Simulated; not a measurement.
Task: Pu+, 93 electrons, occupied as [Rn] 5f6 7s1. Calculated with a radial shooting solver on a logarithmic mesh with Libxc functionals: scalar-relativistic Kohn-Sham, r2SCAN, spin-polarised, spherical densities, finite nucleus; open shells are filled with parallel spins first (spin-orbit coupling, left out, can overturn this in heavy ions); meta-GGA in the generalised Kohn-Sham scheme; Fermi nuclear charge, rms radius 5.8948 fm. Some entries of the table are withheld. Estimate them.

orbital  occ.  eigenvalue (hartree)  <r^2> (bohr^2)  <r> (bohr)
1s up       1             -4495.021       0.0002464     0.01322
1s down     1             -4495.021       0.0002464     0.01322
2s down     1             -848.9403        0.003668     0.05548
2s up       1             -848.9400        0.003668     0.05548
2p down     3             -700.3034        0.003317     0.05199
2p up       3             -700.3033        0.003317     0.05199
3s up       1             -216.5177         0.02347      0.1431
3s down     1             -216.4875         0.02347      0.1431
3p up       3             -175.3260         0.02538      0.1478
3p down     3             -175.2944         0.02538      0.1478
3d up       5             -140.5704         0.02120      0.1347
3d down     5             -140.5466         0.02120      0.1347
4s up       1             -56.28755          0.1078      0.3092
4s down     1             -56.27280          0.1079      0.3093
4p up       3             -42.79324          0.1263      0.3336
4p down     3             -42.78350          0.1264      0.3337
4d up       5             -29.52078          0.1377      0.3460
4d down     5             -29.50886          0.1377      0.3460
4f up       7             -15.63145          0.1355      0.3406
4f down     7             -15.60617          0.1354      0.3405
5s up       1             -12.78385          0.4613      0.6426
5s down     1             -12.69629          0.4579      0.6403
5p up       3              -8.60203          0.5873      0.7236
5p down     3              -8.47716          0.5820      0.7203
5d up       5              -4.24148          0.8129      0.8460
5d down     5              -4.08198          0.8066      0.8422
6s up       1              -2.11224           2.247       1.418
6s down     1              -1.96892           2.329       1.442
6p up       3              -1.10919           3.501         (1)
6p down     3              -1.00601           3.623         (2)
7s up       1              -0.34611           15.70       3.750
5f up       6                   (3)           2.401       1.381
6d up       0              -0.26356           10.53       2.999
7p up       0              -0.18781           25.18       4.752
5f down     0                   (4)           2.862       1.471

Result: 
(1) 6p up <r> (bohr): 1.762
(2) 6p down <r> (bohr): 1.794
(3) 5f up eigenvalue (hartree): -0.33857
(4) 5f down eigenvalue (hartree): -0.17641

Run time: the calculation behind this took 0.35 s of wall time on one thread (processor not recorded).
